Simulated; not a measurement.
Polarisability of the mendelevium ion Md3+, [Rn] 5f12, at imaginary frequency. Method: scalar-relativistic Kohn-Sham, LDA (Slater exchange, VWN5 correlation), spin-unpolarised, spherical densities, finite nucleus; Fermi nuclear charge, rms radius 5.89 fm (estimated from 0.836 A^(1/3) + 0.57 fm); computed with a radial shooting solver on a logarithmic mesh with Libxc functionals. Response by self-consistent Sternheimer equations with the Hartree and adiabatic LDA kernel, the relativistic mass of each level held fixed and spin-orbit coupling left out.

| w (hartree) | alpha1(iw) (bohr^3) |
|---|---|
| 0.00266 | 6.557 |
| 0.0143 | 6.555 |
| 0.0360 | 6.548 |
| 0.0697 | 6.523 |
| 0.118 | 6.461 |
| 0.186 | 6.332 |
| 0.280 | 6.094 |
| 0.413 | 5.703 |
| 0.605 | 5.127 |
| 0.892 | 4.340 |
| 1.35 | 3.345 |
| 2.12 | 2.246 |
| 3.59 | 1.242 |
| 6.94 | 0.5033 |
| 17.5 | 0.1156 |

Static values: alpha1 = 6.557 bohr^3 (0.9716 angstrom^3; uncoupled 14.45). C6 = 45.77, triple-dipole C9 = 203.9 atomic units. One-pole (London) frequency 4 C6 / (3 alpha1^2) = 1.419 hartree, against 1.326 for minus the highest occupied eigenvalue.

Cost: the calculation behind this took 1.1 s of wall time on one thread (processor not recorded).
